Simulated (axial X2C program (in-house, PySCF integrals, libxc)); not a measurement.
## What spin–orbit coupling does to DsH⁺

Calculated with an in-house all-electron X2C program for linear molecules (integrals from PySCF). Spin-free means the one-electron spin-free X2C Hamiltonian; two-component (2c) means X2C with spin–orbit coupling and atomic mean-field two-electron Coulomb and Gaunt terms, so the difference of the two also holds small scalar two-electron terms. Basis: Ds dyall-cv3z [14s16p12d9f4g], H dyall-v3z [6s2p1d] (cores contracted in-house); Gaussian nuclei, density fitting, unrestricted open shells. Masses: Ds 281 u (mass number), H 1.008 u.

Spin-free state: M_S = 1, Λ = 0 (beyond evenly filled blocks: δ+α, δ-α); fragments Ds+ + H.

| level | Re (Å) | ωe (cm⁻¹) | De (eV) | μ (D) |
| --- | --- | --- | --- | --- |
| PBE0 | 1.558 | 2570.8 | 3.553 | 0.21 |
| PBE | 1.571 | 2485.1 | 3.801 | 0.35 |

Dipoles are positive if H is the positive end and refer to the centre of mass.

Two-component determinant lowest at the distance of the search:

Ω = 4 (⟨Sz⟩ = 0.88, ⟨Lz⟩ = 3.12 at PBE0); fragments Ds+ + H.

```
level  Re (Å)  ωe (cm⁻¹)  De (eV)  μ (D)
 PBE0   1.580     2461.8    3.096   0.32
  PBE   1.594     2366.8    3.247   0.47
```

From the two tables, how do the constants change at the PBE0 level (2c against spin-free)?

At the PBE0 level Re rises by 0.022 Å and ωe drops by 109.0 cm⁻¹; De changes by -0.457 eV. The two determinants differ in configuration, so these shifts compare two states and are not the spin–orbit effect on one state.

One determinant describes the state; a PBE0 search over occupations chose it and may have missed a lower one. Dissociation energies refer to the lowest single-determinant-based atoms at the same level and basis. Density functionals use the spin component along the axis (collinear). PBE0 can misorder states that lie within some tenths of an eV, so this need not be the ground state of the molecule. The nearest other spin-free determinant of the search, M_S = 1, Λ = 3, lies 0.30 eV up at the distance of the search. Without a current term, density functionals place determinants with orbital angular momentum somewhat too high. With several unpaired electrons one determinant need not be a pure state.

Run times: 4 timed runs behind this (inputs of 2 atoms) took 4 to 14 s of wall time each, on one thread of Arm Neoverse V1. The hosts were shared with other jobs.
